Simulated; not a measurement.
All-electron atom: Ac21+ in [Xe] 4f14.

Calculated with a radial shooting solver on a logarithmic mesh with Libxc functionals: Dirac Kohn-Sham, exchange-only PBE, spin-unpolarised, spherical densities, finite nucleus; Fermi nuclear charge, rms radius 5.6697 fm.

Energy parts (hartree):
part                   energy
total             -25611.0162
kinetic            30842.7422
electron-nucleus  -64439.3387
Hartree             8413.5288
exchange            -427.9485

Orbitals (lengths in bohr, moments of r in powers of bohr; r(90%) holds 90 % of the orbital's charge):
| orbital | occ. | eigenvalue (hartree) | r(90%) |
|---|---|---|---|
| 1s1/2 | 2 | -3940.906 | 0.0265 |
| 2s1/2 | 2 | -741.1157 | 0.0938 |
| 2p1/2 | 2 | -715.1072 | 0.0815 |
| 2p3/2 | 4 | -595.6580 | 0.0945 |
| 3s1/2 | 2 | -197.5541 | 0.228 |
| 3p1/2 | 2 | -185.6280 | 0.220 |
| 3p3/2 | 4 | -158.3108 | 0.244 |
| 3d3/2 | 4 | -139.0105 | 0.219 |
| 3d5/2 | 6 | -133.3653 | 0.226 |
| 4s1/2 | 2 | -61.55211 | 0.482 |
| 4p1/2 | 2 | -56.20220 | 0.486 |
| 4p3/2 | 4 | -49.14012 | 0.535 |
| 4d3/2 | 4 | -40.49292 | 0.545 |
| 4d5/2 | 6 | -39.17248 | 0.559 |
| 4f5/2 | 6 | -27.82861 | 0.571 |
| 4f7/2 | 8 | -27.48944 | 0.578 |
| 5s1/2 | 2 | -25.19254 | 0.951 |
| 5p1/2 | 2 | -23.04769 | 0.986 |
| 5p3/2 | 4 | -21.14644 | 1.07 |
| 5d3/2 | 0 | -17.80368 | 1.15 |
| 5d5/2 | 0 | -17.46630 | 1.17 |
| 6s1/2 | 0 | -13.76165 | 1.63 |

The highest occupied level is 5p3/2 at -575.42 eV. The density falls to 0.001 e/bohr^3 at r = 1.68 bohr. Summed over all electrons, <r^2> = 10.20 bohr^2, which gives a Langevin (diamagnetic) susceptibility term of -8.08 x 10^-6 cm^3/mol. For comparison, the ionisation energy in NIST's Atomic Spectra Database is 610 eV (theoretical). In exact Kohn-Sham theory the highest level is minus the ionisation energy, but local and semilocal functionals leave it too shallow, through self-interaction and a potential that decays too fast; potentials with the right tail come closer.

Cost: the run behind this took 0.14 s of wall time on one thread (processor not recorded).
